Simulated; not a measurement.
`CB[SiH]([SiH3])Cl` + H₂O → `O[SiH]([SiH3])Cl` + `BC`  (formal hydrolysis of the Si–B bond)

Isolated molecules relaxed with PBE0-D4/def2-TZVP; ΔE leaves out vibrations. CCSD(T)/CBS is the MP2 limit (def2-TZVPP, def2-QZVPP) plus CCSD(T) − MP2 in def2-TZVPP, frozen cores. This one scheme is used for every species. DFT in def2-TZVPP. B3LYP here is the variant with VWN-RPA as its local correlation; programs differ in this. One conformer a species, not always the lowest.

`CB[SiH]([SiH3])Cl`:

Cartesian coordinates in Å:
```
C 1.216 1.944 0.460
B 0.056 1.281 -0.319
Si 0.075 -0.623 -0.947
Si -1.369 -1.934 0.358
Cl 1.969 -1.473 -0.806
H 1.277 3.029 0.340
H 0.943 1.782 1.518
H 2.197 1.487 0.323
H -0.973 1.879 -0.486
H -0.345 -0.734 -2.373
H -2.765 -1.435 0.223
H -0.968 -1.849 1.787
H -1.313 -3.354 -0.078
```

H₂O:

Cartesian coordinates in Å:
```
O 0.340 0.173 0.076
H -0.389 0.522 -0.441
H 0.048 -0.695 0.364
```

`O[SiH]([SiH3])Cl`:

Z-matrix (Å, degrees):
```
Si
Si 1 2.335
Cl 1 2.068 2 108.6
O 1 1.639 2 107.4 3 -119.7
H 1 1.486 2 114.5 3 116.6
H 2 1.487 1 110.4 3 -179.5
H 2 1.485 1 109.5 3 59.7
H 2 1.487 1 108.6 3 -59.9
H 4 0.959 1 118.4 2 180.0
```

`BC`:

```xyz
7

B     0.500    0.476    0.544
C    -0.418   -0.392   -0.351
H     0.196    1.599    0.833
H     1.565    0.068    0.912
H    -1.478   -0.134   -0.318
H    -0.082   -0.146   -1.375
H    -0.284   -1.470   -0.247
```

```
        level  ΔE (kJ/mol)
    r2SCAN-D4       -100.3
     B3LYP-D4       -103.8
         PBE0        -94.1
HF/def2-TZVPP       -132.2
```

**Question.** What does CCSD(T)/CBS give? (Estimate.)

**Answer.** The program gave: -101.0 kJ/mol. The listed levels differ from it by 0.7, -2.8, 6.9, -31.2 kJ/mol.

Largest T1 diagnostic among the species: 0.012.

The D4 term adds +7.5 kJ/mol with B3LYP and +4.6 kJ/mol with PBE0; it sums over pairs of atoms, weighted by their polarisabilities, and B3LYP, whose exchange is more repulsive, gets the larger term. From PBE to PBE0 (25 % exact exchange), in def2-TZVPP and without D4, ΔE moves by −6.0 kJ/mol. In def2-TZVPP, CCSD(T) changes the Hartree–Fock value by +29.4 kJ/mol (the triples alone add +3.8 kJ/mol) and MP2 changes it by +23.6 kJ/mol.

CCSD(T)/CBS has its own doubt, a few kJ/mol and more with outer-core shells, so smaller differences from it don't rank the levels.

Wall times of runs on species here (3 to 13 atoms): PBE0-D4/def2-TZVPP single point (4 runs), 0.2 to 6 s each on 2 to 4 threads; CCSD(T)/def2-QZVPP single point (2 runs), 1.4 to 6.5 s each on 2 threads, plus one NVIDIA H100 GPU for one of the runs; B3LYP-D4/def2-TZVPP single point (4 runs), 0.25 to 8.5 s each on 2 to 4 threads; PBE0-D4/def2-TZVP relaxation (4 runs), 0.8 to 48 s each on 2 to 4 threads; PBE0-D4/def2-TZVP vibrational analysis (3 runs), 0.8 s to 3.2 min each on 2 threads; CCSD(T)/def2-TZVPP single point (4 runs), 0.3 s to 4.5 min each on 2 to 4 threads. The processor was Arm Neoverse V1 (where recorded). Some hosts and some GPUs were shared, so the times are rough. The program was a development build.
